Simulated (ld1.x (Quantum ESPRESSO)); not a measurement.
LDA (PZ) PAW dataset for aluminium, non-relativistic all-electron reference.

ld1.x (Quantum ESPRESSO) 7.5 was run on this input:

```
&input
   title='Al', zed=13., rel=0, dft='PZ', iswitch=3,
   config='[Ne] 3s1 3p2 3d-2',
   nld=3, rlderiv=2.60, eminld=-3.0, emaxld=5.0, deld=0.02
 /
 &inputp
   pseudotype=3, lpaw=.true., tm=.true., lloc=-1, rcloc=1.90,
   nlcc=.true., new_core_ps=.true.,
   which_augfun='PSQ', rmatch_augfun_nc=.true.,
   file_pseudopw='Al.UPF', file_wfcaegen='ae.wfc', file_wfcncgen='nc.wfc', file_beta='beta', file_chi='chi', file_wfcusgen='us.wfc'
 /
5
3S  1  0   1.00   0.00  1.90  2.20  0.0
3S  1  0   0.00   2.80  1.90  2.20  0.0
3P  2  1   2.00   0.00  1.55  2.15  0.0
3P  2  1   0.00   1.30  1.55  2.15  0.0
3D  3  2  -2.00   0.05  1.90  2.40  0.0
 &test
   configts(1)='3s1 3p2'
 /
```

Command:

```bash
ld1.x < Al.in > Al.out
```

The program printed (shortened: banner, matrices, multipoles, cross overlaps and the repeated all-electron block are left out):

```
Program LD1 v.7.5

     !!!!!!!!!!!!!!!!!!! WARNING !!!!!!!!!!!!!!!!!!!!!!!
     Message from routine ld1_readin:
     US requires at least two energies per channel 3D
     !!!!!!!!!!!!!!!!!!!!!!!!!!!!!!!!!!!!!!!!!!!!!!!!!!!
     --------------------------- All-electron run ----------------------------

     Al

     atomic number is 13.00
     dft =PZ   lsd =0 sic =0 latt =0  beta=0.20 tr2=1.0E-14
     Exchange-correlation= PZ
                           (   1   1   0   0   0   0   0)
     mesh =1135 r(mesh) = 100.48924 a.u. xmin = -7.00 dx = 0.01250
     1 Ry =  13.60569312 eV

     n l     nl                  e(Ry)          e(Ha)          e(eV)
     1 0     1S 1( 2.00)      -110.4447       -55.2223     -1502.6767
     2 0     2S 1( 2.00)        -7.9979        -3.9990      -108.8174
     2 1     2P 1( 6.00)        -5.2553        -2.6277       -71.5024
     3 0     3S 1( 1.00)        -0.6348        -0.3174        -8.6369
     3 1     3P 1( 2.00)        -0.2509        -0.1255        -3.4140

     final scf error:  2.3E-15 reached in  17 iterations

     Etot =    -482.241535 Ry,    -241.120767 Ha,   -6561.230331 eV

     Ekin =     480.957757 Ry,     240.478878 Ha,    6543.763644 eV
     Encl =   -1152.273115 Ry,    -576.136558 Ha,  -15677.474402 eV
     Eh   =     223.852765 Ry,     111.926382 Ha,    3045.672023 eV
     Exc  =     -34.778941 Ry,     -17.389470 Ha,    -473.191597 eV

     normalization and overlap integrals

     s(1S/1S) =  1.000000  <r> =   0.1210  <r2> =    0.0197  r(max) =   0.0789
     s(2S/2S) =  1.000000  <r> =   0.6306  <r2> =    0.4770  r(max) =   0.5016
     s(2P/2P) =  1.000000  <r> =   0.6044  <r2> =    0.4648  r(max) =   0.4264
     s(3S/3S) =  1.000000  <r> =   2.4856  <r2> =    7.2152  r(max) =   2.0341
     s(3P/3P) =  1.000000  <r> =   3.2774  <r2> =   12.8662  r(max) =   2.5473

     ------------------------ End of All-electron run ------------------------

     --------------------- Generating PAW atomic setup --------------------

      Generating local potential from pseudized AE potential:
      Matching radius rcloc =   1.9000

      Local pseudo, rcloc= 1.887 Estimated cut-off energy=     6.67 Ry

      Computing core charge for nlcc:

       r > 1.35 : true rho core
      Core charge pseudized with two Bessel functions
      Integrated core pseudo-charge :   3.47
      Wfc-us  3S rcutus= 2.193  Estimated cut-off energy=     9.44 Ry
      Wfc-us  3S rcutus= 2.193  Estimated cut-off energy=    19.35 Ry
      Wfc-us  3P rcutus= 2.138  Estimated cut-off energy=    15.95 Ry
      Wfc-us  3P rcutus= 2.138  Estimated cut-off energy=    19.17 Ry
      Wfc-us  3D rcutus= 2.423  Estimated cut-off energy=    17.94 Ry

     Required augmentation: PSQ   radius:    2.400000

     Q pseudized with Bessel functions
     Expected ecutrho=     125.2481 due to l1=  1   l2=  2

     Estimated PAW energy =  -36.859309 Ryd

     ------------------- End of pseudopotential generation -------------------

     Computing logarithmic derivative in   2.59561
     Computing logarithmic derivative in   2.59561
     Computing the partial wave expansion
     R is outside the sphere for l=    0 j= 0.00
     R is outside the sphere for l=    0 j= 0.00
     R is outside the sphere for l=    1 j= 0.00
     R is outside the sphere for l=    1 j= 0.00
     R is outside the sphere for l=    2 j= 0.00

     ---------------------- Testing the pseudopotential ----------------------

     Al

     atomic number is 13.00   valence charge is  3.00
     dft = SLA  PZ   NOGX NOGC   lsd =0 sic =0 latt =0  beta=0.20 tr2=1.0E-14
     mesh =1135 r(mesh) = 100.48924 xmin = -7.00 dx = 0.01250

     n l     nl             e AE (Ry)        e PS (Ry)    De AE-PS (Ry)
     1 0     3S   1( 1.00)       -0.63480       -0.63480        0.00000
     2 1     3P   1( 2.00)       -0.25092       -0.25092        0.00000

     eps = 1.0E-16  iter =  3

     Etot =    -482.241535 Ry,    -241.120767 Ha,   -6561.230331 eV
     Etotps =   -36.859309 Ry,     -18.429654 Ha,    -501.496442 eV

     Ekin =       5.268150 Ry,       2.634075 Ha,      71.676835 eV
     Encl =     -10.070108 Ry,      -5.035054 Ha,    -137.010803 eV
     Ehrt =       2.721590 Ry,       1.360795 Ha,      37.029121 eV
     Ecxc =     -34.778941 Ry,     -17.389470 Ha,    -473.191594 eV
     (Ecc =      -4.528566 Ry,      -2.264283 Ha,     -61.614276 eV)

     ---------------------- End of pseudopotential test ----------------------
```

Generation and configuration tests took about 0.94 s on one core of a shared server CPU.

Transferability test of the new file with ld1.x, input:

```
&input
   title='Al', zed=13., rel=0, dft='PZ', iswitch=2,
   config='[Ne] 3s1 3p2 3d-2'
 /
 &test
   file_pseudo='Al.UPF', nconf=10,
   configts(1)='3s1 3p2',
   configts(2)='3s2 3p1',
   configts(3)='3s2 3p0',
   configts(4)='3s1 3p0',
   configts(5)='3s2 3p1.3',
   configts(6)='3s0 3p3',
   configts(7)='3s1 3p1',
   configts(8)='3s2 3p0.5',
   configts(9)='3s1 3p2', lsdts(9)=1,
   configts(10)='3s2 3p1', lsdts(10)=1
 /
```

```bash
ld1.x < Al.test.in > Al.test.out
```

Pseudopotential blocks of its output, shortened (energy terms left out):

```
     ---------------------- Testing the pseudopotential ----------------------

     n l     nl             e AE (Ry)        e PS (Ry)    De AE-PS (Ry)
     1 0     3S   1( 1.00)       -0.63480       -0.63480        0.00000
     2 1     3P   1( 2.00)       -0.25092       -0.25092        0.00000

     eps = 1.0E-16  iter =  3

     Etot =    -482.241535 Ry,    -241.120767 Ha,   -6561.230331 eV
     Etotps =   -36.859309 Ry,     -18.429654 Ha,    -501.496442 eV

     ---------------------- End of pseudopotential test ----------------------

          ---------------------- Testing the pseudopotential ----------------------

     n l     nl             e AE (Ry)        e PS (Ry)    De AE-PS (Ry)
     1 0     3S   1( 2.00)       -0.57419       -0.57398       -0.00021
     2 1     3P   1( 1.00)       -0.20554       -0.20550       -0.00004

     eps = 2.5E-15  iter =  9

     Etot =    -482.618011 Ry,    -241.309006 Ha,   -6566.352557 eV
     Etotps =   -37.235702 Ry,     -18.617851 Ha,    -506.617530 eV
     dEtot_ae =      -0.376477 Ry
     dEtot_ps =      -0.376393 Ry,   Delta E=      -0.000084 Ry

     ---------------------- End of pseudopotential test ----------------------
```

The test run then stopped with an error in new_paw_hamiltonian: “negative rho”.
